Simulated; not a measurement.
HClSSi, SMILES `S[Si]Cl` (charge 0, multiplicity 3).

Z-matrix (Å, degrees):
```
Si
Cl 1 2.0583
S 1 2.1075 2 121.13
H 3 1.3498 1 98.68 2 -89.77
```
Charge 0, spin multiplicity 3.

Problem. Give the CASSCF energy and the corrected energy for frozen-core SC-NEVPT2@CASSCF(2e,2o)/cc-pVTZ // PBE0-D3(BJ)/def2-TZVP.

Solution. 
| Item | Result |
|---|---|
| CASSCF energy | -1146.5974 Ha |
| corrected energy | -1147.0344 Ha |
